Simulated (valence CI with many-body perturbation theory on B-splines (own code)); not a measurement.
## Level structure of No LXX

Method: configuration interaction combined with many-body perturbation theory (CI+MBPT): five valence electrons over a frozen Dirac-Fock core [Ar] 3d10, radial functions for each j: 11 s, 11 p, 10 d, 8 f, 5 g, 2 h, with the one-electron correlation potential Σ1, the two-electron term Σ2, the three-electron term Σ3, Breit, model QED; selected CI, second order for the rest, scaled by the run's own slope (own B-spline code, finite nucleus).

No measured spectrum was set against this ion. As an estimate, large intervals hold to a few tenths of a per cent, small ones and those within an open d or f shell to about a per cent. Among the levels kept, up to 2200 cm⁻¹ of a level comes from second order outside the variational space, and about a tenth of that is noise between levels of different J, which matters for small intervals.

Levels 91 to 135 of 175, with energies above the lowest level, (4s^2 4p1/2^2 4p3/2) J=3/2. "Leading %" is the weight of the configuration and term that name the level; weights of strongly mixed levels are sums over their largest components and can fall short. In the jj column 3d3/2^4 stands for four electrons in 3d with j = 3/2. Lifetimes count E1, E2, E3, M1 and M2 decay at the calculated energies, and are blank where another channel may lead or the interval is too uncertain; long ones can be off by a factor of two.

```csv
No.,Configuration,Term,J,E (eV),Leading %,Second component,Lifetime,Leading jj
91,4s2 4p2 4d,4P,1/2,1369.9,48,21 % 4s2 4p2 4d 2P,55.0 fs,4s^2 4p3/2^2 4d3/2 (92 %)
92,4s 4p2 4d2,2P,3/2,1371.6,11,6 % 4s 4p2 4d2 4D,809 fs,4s 4p1/2^2 4d3/2 4d5/2 (73 %)
93,4s 4p3 4f,4F,7/2,1377.8,25,13 % 4s 4p3 4f 6F,512 fs,4s 4p1/2^2 4p3/2 4f5/2 (85 %)
94,4s 4p3 4f,4F,5/2,1378.5,26,17 % 4s 4p3 4f 6F,518 fs,4s 4p1/2^2 4p3/2 4f5/2 (87 %)
95,4s 4p2 4d2,2P,1/2,1379.2,33,21 % 4s 4p2 4d2 4D,657 fs,4s 4p1/2^2 4d3/2 4d5/2 (96 %)
96,4s 4p3 4f,4D,1/2,1381.9,58,25 % 4s 4p3 4f 6F,669 fs,4s 4p1/2^2 4p3/2 4f5/2 (97 %)
97,4s 4p3 4f,4D,3/2,1382.4,24,17 % 4s 4p3 4f 6F,368 fs,4s 4p1/2^2 4p3/2 4f5/2 (66 %)
98,4s2 4p2 4d,2D,3/2,1383.8,63,10 % 4s2 4p2 4d 4F,77.6 fs,4s^2 4p3/2^2 4d3/2 (86 %)
99,4s 4p3 4f,4G,9/2,1389.9,20,14 % 4s 4p3 4f 6F,458 fs,4s 4p1/2^2 4p3/2 4f5/2 (64 %)
100,4s 4p3 4f,2F,5/2,1398.5,33,12 % 4s 4p3 4f 4F,141 fs,4s 4p1/2^2 4p3/2 4f5/2 (85 %)
101,4s 4p3 4f,2D,3/2,1405.6,34,29 % 4s 4p3 4f 4F,132 fs,4s 4p1/2^2 4p3/2 4f5/2 (91 %)
102,4s 4p3 4f,2G,7/2,1407.5,27,12 % 4s 4p3 4f 4H,182 fs,4s 4p1/2^2 4p3/2 4f5/2 (64 %)
103,4s 4p3 4f,4G,11/2,1410.4,51,25 % 4s 4p3 4f 6F,1.55 ps,4s 4p1/2^2 4p3/2 4f7/2 (98 %)
104,4s 4p3 4f,4F,9/2,1415.5,39,21 % 4s 4p3 4f 2G,1.22 ps,4s 4p1/2^2 4p3/2 4f7/2 (81 %)
105,4s 4p3 4f,4F,7/2,1415.6,26,15 % 4s 4p3 4f 4D,505 fs,4s 4p1/2^2 4p3/2 4f7/2 (79 %)
106,4s 4p3 4f,2F,5/2,1421.0,32,18 % 4s 4p3 4f 4F,865 fs,4s 4p1/2^2 4p3/2 4f7/2 (91 %)
107,4s 4p3 4f,2D,3/2,1429.7,44,22 % 4s 4p3 4f 4F,1.37 ps,4s 4p1/2^2 4p3/2 4f7/2 (93 %)
108,4s 4p3 4f,2F,7/2,1435.8,34,9 % 4s 4p3 4f 2G,160 fs,4s 4p1/2^2 4p3/2 4f7/2 (86 %)
109,4s 4p3 4f,2G,9/2,1436.7,35,19 % 4s 4p3 4f 4F,148 fs,4s 4p1/2^2 4p3/2 4f7/2 (93 %)
110,4s 4p3 4f,2D,5/2,1442.1,31,13 % 4s 4p3 4f 2F,144 fs,4s 4p1/2^2 4p3/2 4f7/2 (91 %)
111,4s2 4p 4d 4f,4I,9/2,1442.4,58,30 % 4s2 4p 4d 4f 2H,8.50 ps,4s^2 4p1/2 4d3/2 4f5/2 (99 %)
112,4s2 4p2 4d,2F,7/2,1455.0,50,39 % 4s2 4p2 4d 4D,57.6 ps,4s^2 4p3/2^2 4d5/2 (99 %)
113,4s2 4p 4d 4f,4G,5/2,1456.1,41,35 % 4s2 4p 4d 4f 2F,332 fs,4s^2 4p1/2 4d3/2 4f5/2 (97 %)
114,4s2 4p2 4d,4F,9/2,1456.4,64,35 % 4s2 4p2 4d 2G,128 ps,4s^2 4p3/2^2 4d5/2 (99 %)
115,4s2 4p 4d 4f,4H,7/2,1460.0,49,34 % 4s2 4p 4d 4f 2G,673 fs,4s^2 4p1/2 4d3/2 4f5/2 (98 %)
116,4s2 4p 4d 4f,2D,3/2,1464.2,40,28 % 4s2 4p 4d 4f 4F,469 fs,4s^2 4p1/2 4d3/2 4f5/2 (98 %)
117,4s2 4p2 4d,2P,1/2,1464.7,61,23 % 4s2 4p2 4d 2S,1.64 ps,4s^2 4p3/2^2 4d5/2 (98 %)
118,4s 4p2 4d2,4F,9/2,1476.7,31,12 % 4s 4p2 4d2 6D,361 fs,4s 4p1/2^2 4d5/2^2 (90 %)
119,4s2 4p2 4d,2D,5/2,1477.3,73,17 % 4s2 4p2 4d 4D,81.6 ps,4s^2 4p3/2^2 4d5/2 (99 %)
120,4s2 4p 4d 4f,2P,1/2,1479.1,41,24 % 4s2 4p 4d 4f 4D,793 fs,4s^2 4p1/2 4d3/2 4f5/2 (98 %)
121,4p5,2P°,3/2,1481.2,77,8 % 4s 4p3 4d 2P°,78.5 fs,4p1/2^2 4p3/2^3 (77 %)
122,4s2 4p 4d 4f,2G,7/2,1481.7,36,34 % 4s2 4p 4d 4f 4H,49.8 fs,4s^2 4p1/2 4d3/2 4f5/2 (91 %)
123,4s 4p2 4d2,2D,5/2,1484.0,22,12 % 4s 4p2 4d2 4P,375 fs,4s 4p1/2^2 4d5/2^2 (92 %)
124,4s2 4p2 4d,2P,3/2,1488.5,44,24 % 4s2 4p2 4d 2D,405 fs,4s^2 4p3/2^2 4d5/2 (96 %)
125,4s2 4p 4d 4f,2H,9/2,1489.8,26,23 % 4s2 4p 4d 4f 4H,1.45 ps,4s^2 4p1/2 4d3/2 4f7/2 (97 %)
126,4s2 4p 4d 4f,2F,5/2,1491.2,34,13 % 4s2 4p 4d 4f 4G,58.2 fs,4s^2 4p1/2 4d3/2 4f5/2 (73 %)
127,4s2 4p 4d 4f,4G,7/2,1491.5,24,19 % 4s2 4p 4d 4f 4F,683 fs,4s^2 4p1/2 4d3/2 4f7/2 (92 %)
128,4s2 4p 4d 4f,2D,3/2,1492.8,35,23 % 4s2 4p 4d 4f 4F,49.9 fs,4s^2 4p1/2 4d3/2 4f5/2 (86 %)
129,4s2 4p2 4d,2D,5/2,1494.6,45,20 % 4s2 4p2 4d 4P,312 fs,4s^2 4p3/2^2 4d5/2 (90 %)
130,4s 4p2 4d2,2D,3/2,1494.7,24,13 % 4s 4p2 4d2 4F,225 fs,4s 4p1/2^2 4d5/2^2 (84 %)
131,4s 4p2 4d2,2F,7/2,1495.0,24,9 % 4s 4p2 4d2 2G,339 fs,4s 4p1/2^2 4d5/2^2 (89 %)
132,4s2 4p 4d 4f,2D,5/2,1496.4,22,19 % 4s2 4p 4d 4f 4D,193 fs,4s^2 4p1/2 4d3/2 4f7/2 (71 %)
133,4s2 4p 4d 4f,4I,11/2,1496.6,35,28 % 4s2 4p 4d 4f 2I,2.19 ps,4s^2 4p1/2 4d3/2 4f7/2 (96 %)
134,4s2 4p 4d 4f,4P,3/2,1499.5,29,19 % 4s2 4p 4d 4f 4D,1.07 ps,4s^2 4p1/2 4d3/2 4f7/2 (96 %)
135,4s 4p2 4d2,4P,1/2,1501.3,41,20 % 4s 4p2 4d2 2S,382 fs,4s 4p1/2^2 4d5/2^2 (96 %)
```

Where two levels of one J and parity lie close, their mixing, g and order are uncertain.

Time and hardware: the run behind this took 5.2 min on one thread of Arm Neoverse V1. The host was shared, so the time is rough.
